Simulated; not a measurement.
Species: Am V. Configuration: [Rn] 5f4 7p1 (not the ground configuration).

Method: scalar-relativistic Kohn-Sham, BLYP, spin-polarised, spherical densities, point nucleus; open shells are filled with parallel spins first (spin-orbit coupling, left out, can overturn this in heavy ions); computed with a radial shooting solver on a logarithmic mesh with Libxc functionals.

Energy parts (hartree):
part                       energy
total                 -30388.1606
kinetic                36321.9547
electron-nucleus      -77284.8501
Hartree                11074.5321
exchange-correlation    -499.7973

Orbitals (lengths in bohr, moments of r in powers of bohr):
| orbital | occ. | eigenvalue (hartree) | <1/r> |
|---|---|---|---|
| 1s up | 1 | -4620.326 | 130.7 |
| 1s down | 1 | -4620.326 | 130.7 |
| 2s up | 1 | -876.2107 | 30.79 |
| 2s down | 1 | -876.2099 | 30.79 |
| 2p up | 3 | -719.0022 | 25.17 |
| 2p down | 3 | -719.0014 | 25.17 |
| 3s up | 1 | -225.0026 | 11.31 |
| 3s down | 1 | -224.9833 | 11.31 |
| 3p up | 3 | -181.7413 | 9.738 |
| 3p down | 3 | -181.7210 | 9.738 |
| 3d up | 5 | -146.2560 | 9.000 |
| 3d down | 5 | -146.2400 | 9.000 |
| 4s up | 1 | -59.86916 | 4.943 |
| 4s down | 1 | -59.85626 | 4.942 |
| 4p up | 3 | -45.76681 | 4.305 |
| 4p down | 3 | -45.75596 | 4.305 |
| 4d up | 5 | -32.28470 | 3.888 |
| 4d down | 5 | -32.27268 | 3.888 |
| 4f up | 7 | -18.23281 | 3.549 |
| 4f down | 7 | -18.21391 | 3.549 |
| 5s up | 1 | -15.02001 | 2.255 |
| 5s down | 1 | -14.95731 | 2.260 |
| 5p up | 3 | -10.58459 | 1.936 |
| 5p down | 3 | -10.50369 | 1.941 |
| 5d up | 5 | -6.09182 | 1.623 |
| 5d down | 5 | -5.99551 | 1.628 |
| 6s up | 1 | -3.67921 | 1.001 |
| 6s down | 1 | -3.59152 | 0.9930 |
| 6p up | 3 | -2.51652 | 0.8174 |
| 6p down | 3 | -2.45124 | 0.8071 |
| 5f up | 4 | -1.95955 | 1.142 |
| 5f down | 0 | -1.86250 | 1.134 |
| 6d up | 0 | -1.41204 | 0.5952 |
| 6d down | 0 | -1.37344 | 0.5872 |
| 7s up | 0 | -1.30047 | 0.4533 |
| 7s down | 0 | -1.26741 | 0.4544 |
| 7p up | 1 | -0.99677 | 0.3772 |

The highest occupied level is 7p up at -27.123 eV. The configuration is held as typed, so some empty levels lie below it. The density falls to 0.001 e/bohr^3 at r = 4.32 bohr. Summed over all electrons, <r^2> = 56.00 bohr^2, which gives a Langevin (diamagnetic) susceptibility term of -44.3 x 10^-6 cm^3/mol. Spin moment in Bohr magnetons: 5.

Timing: the run behind this needed 0.52 s on one thread (processor not recorded).
